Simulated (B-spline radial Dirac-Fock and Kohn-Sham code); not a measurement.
**Compton profile of Cf⁶⁹⁺**

System: Cf⁶⁹⁺ in the configuration [Ar] 3d10 4s1.

Input of the calculation (task.json; shells as n, l, electrons):

```json
{"items": [{
  "Z": 98,
  "q": 69,
  "cfg": [[1, 0, 2], [2, 0, 2], [2, 1, 6], [3, 0, 2], [3, 1, 6], [3, 2, 10], [4, 0, 1]],
  "A": 251,
  "rrms": 5.8435,
  "do": ["scatter"],
  "s": [0.0, 0.05, 0.1, 0.15, 0.2, 0.25, 0.3, 0.35, 0.4, 0.45, 0.5, 0.6, 0.7, 0.8, 0.9, 1.0, 1.1, 1.2, 1.4, 1.6, 1.8, 2.0, 2.5, 3.0, 3.5, 4.0, 5.0, 6.0],
  "pz": [0, 0.1, 0.2, 0.3, 0.4, 0.5, 0.6, 0.8, 1.0, 1.2, 1.4, 1.6, 1.8, 2.0, 2.5, 3.0, 4.0, 5.0, 7.0, 10.0, 15.0, 20.0, 30.0, 40.0, 60.0, 100.0],
  "hv_scatter": [5000, 8047.8, 10000, 17479.3, 30000, 100000, 200000, 1000000]
}]}
```

Command: `python xray_run.py task.json out`

Level of theory: the impulse approximation on Dirac-Fock densities; an atomic code on a B-spline grid. pz is in atomic units of momentum; subshell profiles are per electron, for a selection of subshells; open shells are spread over both j values by their weights.

```csv
pz,J total,J 1s1/2,J 2p3/2,J 4s1/2
0,0.7439,0.00670,0.0141,0.0853
0.6,0.7420,0.00670,0.0141,0.0840
0.8,0.7406,0.00670,0.0141,0.0830
1,0.7387,0.00669,0.0141,0.0817
1.2,0.7365,0.00669,0.0141,0.0801
1.4,0.7340,0.00669,0.0141,0.0783
1.6,0.7311,0.00669,0.0141,0.0763
1.8,0.7278,0.00669,0.0141,0.0740
2,0.7243,0.00669,0.0141,0.0716
2.5,0.7144,0.00669,0.0141,0.0650
3,0.7031,0.00668,0.0141,0.0577
4,0.6781,0.00667,0.0141,0.0431
5,0.6520,0.00666,0.0141,0.0304
7,0.6018,0.00662,0.0140,0.0156
10,0.5268,0.00655,0.0138,0.0122
15,0.3832,0.00637,0.0131,0.00733
20,0.2587,0.00612,0.0117,0.00208
30,0.1214,0.00551,0.00785,0.00130
40,0.06230,0.00479,0.00450,0.000515
60,0.02158,0.00337,0.00123,5.20e-05
100,0.005483,0.00149,0.000109,3.48e-05
```

J(0) = 0.7439. The 3d5/2 subshell gives the largest part, 18 %.

Mean momentum ⟨p⟩ by subshell (a.u.): 1s1/2 127, 2s1/2 45.0, 2p1/2 58.0, 2p3/2 44.7, 3s1/2 22.6, 3p1/2 26.7, 3p3/2 22.9, 3d3/2 27.3, 3d5/2 26.2, 4s1/2 14.3.
